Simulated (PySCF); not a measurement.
## Magnetic susceptibility: SMILES C=C(C#N)/C=C/C=C\Br, C7H6BrN

Cartesian coordinates in Å; atom numbers follow the order of the lines, from 1:
```xyz
15

C    -2.8269   -0.8917    0.3277
C    -1.7513   -0.1045    0.1679
C    -1.9363    1.3026    0.0785
N    -2.0983    2.4341    0.0073
C    -0.3982   -0.6123    0.0812
C     0.6895    0.1611   -0.0779
C     2.0170   -0.3722   -0.1606
C     3.1381    0.3367   -0.3160
Br    3.1955    2.2164   -0.4618
H    -2.7281   -1.9618    0.3999
H    -3.8214   -0.4848    0.3884
H    -0.2973   -1.6877    0.1527
H     0.5806    1.2357   -0.1482
H     2.1178   -1.4483   -0.0899
H     4.1149   -0.1154   -0.3712
```

The calculation used GIAO B3LYP/pcSseg-1 magnetisability, rotational g tensor and spin-rotation constants, non-relativistic, gas phase (PySCF 2.14.0). Geometry: GFN2-xTB.

The calculation is non-relativistic, which matters for the atoms heavier than Zn.

(1) How diamagnetic is it, and how anisotropic?

(2) Split it along the inertial axes a, b, c into diamagnetic and paramagnetic parts about the centre of mass, with the quadrupole moment.

(3) And the rotational g tensor?

Results:

(1) Isotropic -1436 × 10⁻³⁰ J/T², or -86.5 × 10⁻⁶ cm³/mol; principal values -1672, -1364, -1271 × 10⁻³⁰ J/T², anisotropy 364 × 10⁻³⁰ J/T² (root of half the summed squared differences of the principal values). The susceptibility is in cgs units.

(2) 
```tsv
axis	χ (10⁻⁶ cm³/mol)	diamagnetic (10⁻⁶ cm³/mol)	paramagnetic (10⁻⁶ cm³/mol)	summed x² of all electrons (Å²)	quadrupole Θ (D Å)
a	-78.4	-596.0	517.6	581.2	+11.94
b	-80.2	-2526.6	2446.4	126.1	-4.29
c	-100.7	-3000.6	2899.9	14.4	-7.66
```
Anisotropies 2χaa − χbb − χcc = +24.0 and 2χbb − χaa − χcc = +18.7 × 10⁻⁶ cm³/mol. Θ is traceless in Buckingham's convention.

(3) 
```
axis  rotational constant (GHz)        g  nuclear part  electronic part
   a                     2.4488  -0.0479        0.5475          -0.5954
   b                     0.4487  -0.0064        0.5093          -0.5157
   c                     0.3792  -0.0014        0.5153          -0.5167
```
Asymmetric top; isotopes 79Br, 12C, 1H, 14N; no vibrational averaging.

Run time: the PySCF run behind this (15 atoms in its input) took 43 s of wall time on one thread of Arm Neoverse V2, with a peak memory of 1 GiB. The host was shared with other jobs.
